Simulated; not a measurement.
One start relaxed at several levels (unnamed code in def2-TZVP; correlated levels with the program's default frozen cores; the program runs unrestricted): CrC, multiplicity 7.

```xyz
2

Cr     0.0046     0.0139    -1.0604
C     -0.0046    -0.0139     1.0604
```
Charge 0, spin multiplicity 7.

MP2 started from a stationary point reached with r2SCANh/def2-TZVP. Bonds are judged by distance (1.2 times the sum of covalent radii, 1.32 for bridging hydrogen, 1.5 where pieces are held stiffly; atoms across a flat four-ring of two O, N, S or halogen bridges, and doubly bridged s-block atoms, are not joined).

The multiplicity alone is fixed; the levels may sit in different spatial states. CCSD(T) was run as well and is left out as doubtful (T1 = 0.059).

```json
[
 {"level": "r2SCANh", "first stationary point": "minimum", "lowering from it (kcal/mol)": "0.0", "final structure": "same bonds", "point group": "C∞v", "C–Cr bonds (Å)": "1.948", "lowest mode (cm⁻¹)": "542", "rough cost (core-s, shared machine)": "200"},
 {"level": "CAM-B3LYP", "first stationary point": "minimum", "lowering from it (kcal/mol)": "0.0", "final structure": "same bonds", "point group": "C∞v", "C–Cr bonds (Å)": "1.989", "lowest mode (cm⁻¹)": "436", "rough cost (core-s, shared machine)": "100"},
 {"level": "MP2", "first stationary point": "minimum", "lowering from it (kcal/mol)": "0.0", "final structure": "same bonds", "point group": "C∞v", "C–Cr bonds (Å)": "(withheld)", "lowest mode (cm⁻¹)": "(withheld)", "rough cost (core-s, shared machine)": "200 (from a pre-relaxed start)"}
]
```

### Question
Estimate the withheld MP2 entries.

### Answer

- MP2, C–Cr bonds (Å): 1.934
- MP2, lowest mode (cm⁻¹): 533

r2SCANh: At this level the state lies 18.4 kcal/mol above the end found at multiplicity 3, a state with doubts of its own.
r2SCANh: <S²> is 12.70 against 12.00 for a pure state, so the energy is that of a mixture of spin states.
CAM-B3LYP: At this level the state lies 25.3 kcal/mol above the end found at multiplicity 3, a state with doubts of its own.
CAM-B3LYP: <S²> is 12.66 against 12.00 for a pure state, so the energy is that of a mixture of spin states.
MP2: At this level the state lies 40.7 kcal/mol above the end found at multiplicity 1, which, unlike the septet, was run restricted (closed-shell).
MP2: <S²> of the reference determinant is 12.94 against 12.00 for a pure state, so the energy is that of a mixture of spin states.
MP2: Frozen core orbitals: 6, fewer than the noble-gas cores hold.
